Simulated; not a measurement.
Spin states of [ClH2Si]+, started from a rough xTB geometry. Each multiplicity (1, 3) was relaxed separately, from its own r2SCANh/def2-TZVP geometry; that of the singlet:

```xyz
4

Si    -0.1386     0.0006    -0.0019
Cl     1.8053    -0.0082     0.0254
H     -0.8275     1.2951    -0.0151
H     -0.8393    -1.2875    -0.0082
```

Charge 1. Energies are electronic, without zero-point terms. Only these multiplicities were tried. The multiplicity alone is fixed; the spatial state is the one that the search reached.

Q: Give the order of the spin states from frozen-core CCSD(T)/def2-TZVP (restricted for the singlet, unrestricted otherwise).

A: Singlet < triplet. The singlet lies lowest; the triplet follows 80.4 kcal/mol above it.

```
state    ΔE (kcal/mol)  <S²> of the reference  point group     bonding  Hessian
-------  -------------  ---------------------  -----------  ----------  -------
singlet            0.0                   0.00          C2v  same bonds  minimum
triplet           80.4                   2.03           Cs  same bonds  minimum
```

- singlet: distances Cl2–Si1 1.952 Å.
- triplet: distances Cl2–Si1 1.974 Å.
